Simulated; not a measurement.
Task: The berkelium ion Bk4+ is in [Rn] 5f7. Method: scalar-relativistic Kohn-Sham, PBE, spin-polarised, spherical densities, finite nucleus; Fermi nuclear charge, rms radius of each element as measured or else 0.836 A^(1/3) + 0.57 fm; computed with a radial shooting solver on a logarithmic mesh with Libxc functionals. Open shells are filled with parallel spins first. One electron is removed from 5f, 6s, 6p, 5d in turn, with full relaxation. Which removal costs least, and what does each cost?

Result: 5f 57.774 eV; 6p 68.971 eV; 6s 102.17 eV; 5d 174.54 eV. The 5f electron leaves first.

Run times: 5 timed runs behind this took 0.34 to 0.36 s of wall time each (median 0.35 s), on one thread (processor not recorded).
